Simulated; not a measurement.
The gradient vanishes at this geometry of CH8Si3.

```xyz
12

Si    -0.5534     0.8021     0.9950
C      1.0405     0.9635     0.3834
Si     1.8854    -0.0343    -0.9295
Si    -2.0969    -0.8049     0.2644
H     -1.0225     1.7216     2.0592
H      1.6348     1.7598     0.8269
H      1.9670    -1.4753    -0.5728
H      1.1747     0.0387    -2.2333
H      3.2673     0.4653    -1.1334
H     -3.3575    -0.6302     1.0245
H     -2.3701    -0.6365    -1.1825
H     -1.5691    -2.1699     0.4982
```
Charge 0, spin multiplicity 1.

### Question
Minimum or saddle, according to B3LYP (VWN5)/def2-TZVP, restricted?

### Answer
Saddle of order 2, 136i, 71i cm⁻¹. Modes (cm⁻¹): 136i, 71i, 75, 173, 247, 392, 408, 522, 526, 590, 675, 680 (the lowest ones). The lowest imaginary mode moves mainly H9, H8, H7. Stepping along it and relaxing lowers the energy by 7.89 kJ/mol: the bonds are kept (that point against this one: another conformation, H–Si–C–Si torsions 0/120/180° against 60/180°), and the point group is then C1 (very flat minimum (lowest mode 20 cm⁻¹; its symmetry is not resolved)). Another start of this set ends 15.31 kJ/mol lower than the final point ([SiH2]=C([SiH3])[SiH3]; C2v).
